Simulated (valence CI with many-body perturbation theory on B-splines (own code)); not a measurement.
## Hyperfine factors and g values of Bh⁷⁵⁺

Computed by configuration interaction combined with many-body perturbation theory (CI+MBPT): four valence electrons over a frozen Dirac-Fock core [Ar] 3d10, radial functions for each j: 11 s, 11 p, 9 d, 7 f, 5 g, 2 h, 1 i, with the one-electron correlation potential Σ1 (screened to all orders), the two-electron term Σ2, the three-electron term Σ3, Breit, model QED; selected single and double excitations, second order for the rest (own B-spline code, finite nucleus).

No measured spectrum was set against this ion. As an estimate, large intervals hold to a few tenths of a per cent, small ones and those within an open d or f shell to about a per cent.

A/g_I is the dipole constant over the nuclear g factor μ/I (μ in nuclear magnetons, uniformly magnetised nucleus), B/Q the quadrupole constant per barn. Both hold the static response of the core; the bare values leave it out. Large factors of s and p1/2 electrons are usually good to 5 to 10 %; those of open d and f shells near neutrality can be off by tens of per cent, and small factors of p3/2, d and f electrons come from cancelling terms and can be off by a factor of two or in sign, in half-filled shells by more. B is blank for J = 1/2, where it vanishes, and for nearly pure S terms. Energies count from the lowest level. Levels with J = 0 are left out.

Levels are named by their leading jj configuration (3d3/2^4 stands for four electrons in 3d with j = 3/2), which in mixed levels can hold well under half, so a name can repeat and another be missing. Letters in brackets count levels of one name in rising energy.

| Level | E (eV) | g | A/g_I (MHz) | A/g_I bare | B/Q (MHz/b) | B/Q bare |
| --- | --- | --- | --- | --- | --- | --- |
| (4s^2 4p1/2 4p3/2) J=1 | 721.4 | 1.489 | -1210000 | -1180000 | 297000 | 290000 |
| (4s^2 4p1/2 4p3/2) J=2 | 728.1 | 1.155 | 1710000 | 1670000 | 571000 | 559000 |
| (4s 4p1/2^2 4p3/2) J=2 | 916.9 | 1.500 | 3910000 | 3810000 | 576000 | 563000 |
| (4s 4p1/2^2 4p3/2) J=1 | 940.1 | 1.117 | -3310000 | -3230000 | 316000 | 309000 |
| (4s^2 4p1/2 4d3/2) J=2 | 996.4 | 0.751 | 1630000 | 1590000 | 124000 | 122000 |
| (4s^2 4p1/2 4d3/2) J=1 | 1029.7 | 0.841 | -1470000 | -1430000 | 63600 | 62900 |
| (4s^2 4p1/2 4d5/2) J=2 | 1149.5 | 1.280 | -923000 | -900000 | 81800 | 80200 |
| (4s^2 4p1/2 4d5/2) J=3 | 1151.8 | 1.100 | 1060000 | 1030000 | 89900 | 88100 |
| (4s 4p1/2^2 4d3/2) J=1 | 1194.1 | 0.470 | -3580000 | -3490000 | 55600 | 55100 |
| (4s 4p1/2^2 4d3/2) J=2 | 1201.2 | 1.104 | 3820000 | 3730000 | 109000 | 108000 |
| (4s 4p1/2^2 4d5/2) J=3 | 1342.7 | 1.328 | 2500000 | 2440000 | 89400 | 87500 |
| (4s 4p1/2^2 4d5/2) J=2 | 1356.4 | 1.039 | -2410000 | -2350000 | 72500 | 71200 |
| (4s^2 4p1/2 4f5/2) J=3 | 1439.6 | 0.812 | 1040000 | 1010000 | 33300 | 29700 |
| (4s^2 4p1/2 4f5/2) J=2 | 1447.4 | 1.017 | -609000 | -593000 | 4810 | 3180 |
| (4s^2 4p3/2^2) J=2 | 1459.0 | 1.177 | -130000 | -128000 | 35900 | 34500 |
| (4s^2 4p1/2 4f7/2) J=3 | 1490.0 | 1.193 | -705000 | -687000 | 23200 | 17900 |
| (4s^2 4p1/2 4f7/2) J=4 | 1490.7 | 1.073 | 775000 | 759000 | 21300 | 15500 |
| (4s 4p1/2 4p3/2^2) J=2 [a] | 1628.7 | 1.512 | 2010000 | 1950000 | 63100 | 61600 |
| (4s 4p1/2^2 4f5/2) J=3 | 1637.7 | 1.134 | 2850000 | 2780000 | 3010 | 1030 |
| (4s 4p1/2^2 4f5/2) J=2 | 1637.9 | 0.693 | -2170000 | -2110000 | 14500 | 12000 |
| (4s 4p1/2 4p3/2^2) J=3 | 1648.5 | 1.232 | 3280000 | 3190000 | 22700 | 21500 |
| (4s 4p1/2 4p3/2^2) J=1 [a] | 1667.9 | 1.302 | 3430000 | 3340000 | -404000 | -395000 |
| (4s 4p1/2 4p3/2^2) J=2 [b] | 1669.5 | 1.074 | 18800 | 15500 | -33000 | -32400 |
| (4s 4p1/2 4p3/2^2) J=1 [b] | 1671.9 | 1.328 | 2130000 | 2070000 | 337000 | 330000 |
| (4s 4p1/2^2 4f7/2) J=4 | 1685.0 | 1.245 | 1880000 | 1840000 | 8380 | 2800 |
| (4s 4p1/2^2 4f7/2) J=3 | 1691.7 | 1.013 | -1820000 | -1770000 | 7490 | 2550 |
| (4s^2 4p3/2 4d3/2) J=2 | 1746.0 | 1.050 | 108000 | 105000 | -14500 | -14200 |
| (4s^2 4p3/2 4d3/2) J=3 | 1747.9 | 1.067 | 222000 | 217000 | 686000 | 672000 |
| (4s^2 4p3/2 4d3/2) J=1 | 1749.3 | 1.083 | 249000 | 243000 | -282000 | -276000 |
| (4p1/2^2 4p3/2^2) J=2 | 1862.8 | 1.302 | 379000 | 365000 | 25900 | 25400 |
| (4s^2 4p3/2 4d5/2) J=4 | 1864.2 | 1.238 | 125000 | 122000 | 706000 | 690000 |
| (4s^2 4p3/2 4d5/2) J=2 | 1874.1 | 1.213 | 76600 | 76200 | -390000 | -382000 |
| (4s^2 4p3/2 4d5/2) J=3 | 1892.3 | 1.213 | 136000 | 133000 | -54100 | -52600 |
| (4s^2 4p3/2 4d5/2) J=1 | 1898.4 | 1.072 | -57900 | -50400 | 91500 | 89600 |
| (4s 4p1/2 4p3/2 4d3/2) J=1 [a] | 1899.5 | 1.100 | 1290000 | 1260000 | -273000 | -267000 |

Time and hardware: the run behind this took 5.2 min of wall time on one thread of Intel Xeon Platinum 8488C (Sapphire Rapids). The host was shared with other jobs.
